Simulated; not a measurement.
Valence configurations of neutral thorium (all share [Rn]). All-electron calculation, scalar-relativistic Kohn-Sham, PBE, spin-polarised, spherical densities, point nucleus; open shells are filled with parallel spins first (spin-orbit coupling, left out, can overturn this in heavy ions). Program: a radial shooting solver on a logarithmic mesh with Libxc functionals. Energies are relative to 6d2 7s2; eigenvalues in eV for spin up.

\begin{tabular}{lrrrrrr}
valence & E (eV) & moment (Bohr magnetons) & e(5f) & e(6d) & e(7p) & e(7s) \\ \hline
6d2 7s2 & 0.000 & 2 & - & -3.452 & - & -4.705 \\
6d3 7s1 & 0.172 & 4 & - & -3.015 & - & -4.499 \\
5f1 6d2 7s1 & 1.083 & 4 & -0.737 & -2.369 & - & -4.189 \\
5f1 6d1 7s1.5 7p0.5 & 1.472 & 3 & -2.151 & -3.221 & -1.718 & -4.832 \\
6d4 & 1.707 & 4 & - & -2.490 & - & - \\
6d2 7s1 7p1 & 2.261 & 4 & - & -4.565 & -2.129 & -5.706 \\
6d1 7s2 7p1 & 2.402 & 2 & - & -5.011 & -2.284 & -5.919 \\
5f1 6d1 7s1 7p1 & 2.496 & 4 & -2.701 & -3.732 & -2.040 & -5.292 \\
6d1 7s1 7p2 & 5.022 & 4 & - & -5.978 & -2.911 & -6.785 \\
7s2 7p2 & 5.434 & 2 & - & - & -3.075 & -6.978 \\
\end{tabular}

NIST lists [Rn] 6d2 7s2 as the ground configuration; this level of theory agrees among the configurations tried. The energies are those of spherical high-spin densities, not of single terms.

Cost: 10 timed runs behind this needed 0.33 to 0.39 s of wall time each (median 0.36 s), on one thread (processor not recorded).
